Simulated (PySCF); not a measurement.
An unknown gives this computed stick spectrum. Theory: PySCF 2.14.0, density-fitted response routines, TDDFT PBE0/def2-SVPD, vertical, gas phase, core orbitals frozen in the response. Geometries: GFN2-xTB, one conformer each.

| state | E (eV) | f |
| --- | --- | --- |
| S1 | 7.46 | 0.039 |
| S2 | 7.93 | 0.0068 |
| S3 | 8.02 | 0.0077 |
| S4 | 8.12 | 0.019 |
| S5 | 8.31 | 0.028 |
| S6 | 8.55 | 0.018 |
| S7 | 8.64 | 0.0002 |
| S8 | 8.72 | 0.018 |

Triplets computed (Tamm–Dancoff): 7.05, 7.50, 7.57 eV.

Orbital energies (eV): HOMO-3 -10.07, HOMO-2 -9.63, HOMO-1 -9.23, HOMO -8.87, LUMO -0.11, LUMO+1 0.48, LUMO+2 0.70.

Problem. Which candidate is it? All have the formula C2H8F2Si2.
A. `F[SiH2]C[C@H](F)[SiH3]`
B. `C[C@@H](F)[SiH2][SiH2]F`
C. `C[Si@@H](F)C[SiH2]F`

Solution. C. Its S1, at 7.46 eV, is the highest among the candidates; the nearest of the others has S1 at 6.86 eV. S1 is HOMO→LUMO (94%). Löwdin shares by element: HOMO carbon 44%, silicon 27% (atoms not listed hold the other 30%); LUMO silicon 35% or more, hydrogen 22% or more, carbon 10% or more (atoms not listed hold the other 33%). At the same level the other candidates give, for their lowest levels:
- `F[SiH2]C[C@H](F)[SiH3]`: 6.86 eV (f 0.062); 7.27 eV (f 0.001); 7.79 eV (f 0.007); 7.90 eV (f 0.123); 8.00 eV (f 0.178); T1 6.50 eV; HOMO -8.12, LUMO -0.02 eV
- `C[C@@H](F)[SiH2][SiH2]F`: 6.20 eV (f 0.029); 6.70 eV (f 0.044); 7.01 eV (f 0.011); 7.23 eV (f 0.011); 7.61 eV (f 0.003); T1 5.42 eV; HOMO -8.31, LUMO -0.96 eV

The values belong to the conformer `[CH3:1][Si@@H:2]([F:3])[CH2:4][SiH2:5][F:6]`: C1–Si2–C4–Si5 70°, Si2–C4–Si5–F6 -54°.

Cost: 3 timed runs behind this (TDDFT PBE0/def2-SVPD; inputs of 14 atoms) needed 33 to 36 s of wall time each, on one thread of Arm Neoverse V1 or Arm Neoverse V2. The hosts were shared with other jobs.
